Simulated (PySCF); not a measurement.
Radial density of Po⁴⁷⁺ (polonium, charge +47)

TPSSh, [Kr] 4d1, 2D determinant. Computed with PySCF 2.14 in an uncontracted even-tempered set (18 s from 5.6 bohr⁻², ratio 2.5; 14 p from 7.3 bohr⁻², ratio 2.5; 8 d from 7.3 bohr⁻², ratio 2.5; 4 f from 30 bohr⁻², ratio 2.7; 3 g from 45 bohr⁻², ratio 2.7), with the spin-free X2C one-electron Hamiltonian (Gaussian nucleus).

| r (bohr) | 4πr²ρ (e/bohr) | 4πr²(ρα − ρβ) |
| --- | --- | --- |
| 0.0144 | 112.0 | 0.0023 |
| 0.0242 | 110.0 | 0.0304 |
| 0.0407 | 155.3 | 0.2515 |
| 0.0684 | 130.2 | 1.1148 |
| 0.115 | 136.2 | 1.3788 |
| 0.194 | 87.00 | 0.1105 |
| 0.326 | 42.46 | 3.8828 |
| 0.548 | 6.674 | 0.7375 |
| 0.921 | 0.01733 | 0.0031 |

Densities and radii are taken from the X2C orbitals without a picture-change correction, which distorts them close to the nucleus.

Spin-orbit coupling, absent here, splits the open shell strongly.
